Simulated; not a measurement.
Compare A (`[Se]=C1CC1`) with its isomer B (`C#C[Se]C`).

Program: an electronic-structure code. Geometries: PBE0-D4/def2-TZVP. ΔE: electronic, gas phase. CBS: MP2 limit from def2 TZ/QZ plus the TZ coupled-cluster correction, frozen cores. Functionals use def2-TZVPP. B3LYP here is the variant with VWN-RPA as its local correlation; programs differ in this. For Se outer-core shells are correlated without core-valence functions, which leaves a few kJ/mol of doubt a bond. Scalar relativity is left out up to krypton.

Q: Which isomer does CCSD(T)/CBS put lower? Give the gap. (Estimate.)

A: Computed: B, by 1.1 kJ/mol. So small a gap doesn't settle the order.

Q: Give E(B) − E(A) in kJ/mol with B3LYP, CCSD(T)/def2-SVP, PBE-D4, CCSD(T)/def2-TZVPP, HF/def2-TZVPP, r2SCAN-D4, B3LYP-D4. (An estimate is asked.)

A: the program gave: B3LYP 2.8, CCSD(T)/def2-SVP 23.9, PBE-D4 23.5, CCSD(T)/def2-TZVPP -3.5, HF/def2-TZVPP -16.0, r2SCAN-D4 18.7, B3LYP-D4 2.9. The order is the other way round with B3LYP, CCSD(T)/def2-SVP, PBE-D4, r2SCAN-D4, B3LYP-D4.

Q: Does the order hold for the free energy at 298.15 K (harmonic terms from PBE0-D4)? (An estimate is asked.)

A: the program gave: Yes: G(B) − G(A) = -12.8 kJ/mol.

Largest T1 diagnostic: 0.015.

From BLYP to BHLYP (50 % exact exchange), in def2-TZVPP and without D4, E(B) − E(A) moves by +3.0 kJ/mol. In def2-TZVPP, CCSD(T) changes the Hartree–Fock value by +12.4 kJ/mol (the triples alone add +2.5 kJ/mol) and MP2 changes it by +9.6 kJ/mol.

Wall times of runs on species here (8 atoms): PBE-D4/def2-TZVPP single point (2 runs), 2.9 to 3.1 s each; r2SCAN-D4/def2-TZVPP single point (2 runs), 5.5 s each; PBE0-D4/def2-TZVP relaxation (2 runs), 23 to 24 s each; PBE0-D4/def2-TZVP vibrational analysis (2 runs), 2.3 to 3.2 min each. They ran on 2 threads of Arm Neoverse V1 or Intel Xeon Platinum 8375C. The hosts were shared, so the times are rough. The program was a development build.
